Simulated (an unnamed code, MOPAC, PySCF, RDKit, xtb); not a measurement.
Noncovalent pair: H2 (SMILES [H][H]) (first 2 atoms) with C3H6O (SMILES CC(C)=O); geometry from B3LYP-D3(BJ)/def2-TZVP, rigid monomers moved along the line of their centres of mass till H2···O6 is 3.59 Å.
(charge 0, multiplicity 1):
```xyz
12

H     -0.348    -0.232    -0.370
H     -0.255    -0.432     0.342
C      0.641    -0.161     6.155
C      0.452     0.138     4.684
C      0.514     1.594     4.280
O      0.260    -0.742     3.877
H      1.633     0.168     6.477
H     -0.086     0.394     6.752
H      0.533    -1.228     6.336
H      0.416     1.690     3.202
H     -0.288     2.150     4.772
H      1.456     2.039     4.609
```

Counterpoise-corrected where a basis set is named; no monomer relaxation. Rows marked so take none. RDKit's UFF carries no charges.

Cores are frozen in the correlated methods. Rows in 6-31G* carry no dispersion term and start afresh at each structure (6-31G* with six Cartesian d functions). The state that AM1 reach isn't checked.

Programs: unnamed code (Gaussian orbitals); MOPAC for AM1 (differences of heats of formation); PySCF for 6-31G* rows, the dispersion terms; RDKit for the force fields; xtb for the GFN methods.

```tsv
level	interaction energy (meV)
UFF	-7.1
AM1	0.1
GFN2-xTB	-13.4
PBE/def2-TZVPPD	-15.4
r2SCAN-D3(BJ)/def2-TZVPPD	-14.4
B3LYP/6-31G* (no counterpoise)	-13.5
PBE0-D3(BJ)/def2-TZVPPD	[?]
SCS-MP2/aug-cc-pVDZ	-13.4
CCSD(T)/aug-cc-pVDZ	-15.5
```

Q: What belongs in the gaps?

A: 
- PBE0-D3(BJ)/def2-TZVPPD, interaction energy (meV): -19.7

The unnamed code is a first-principles code.
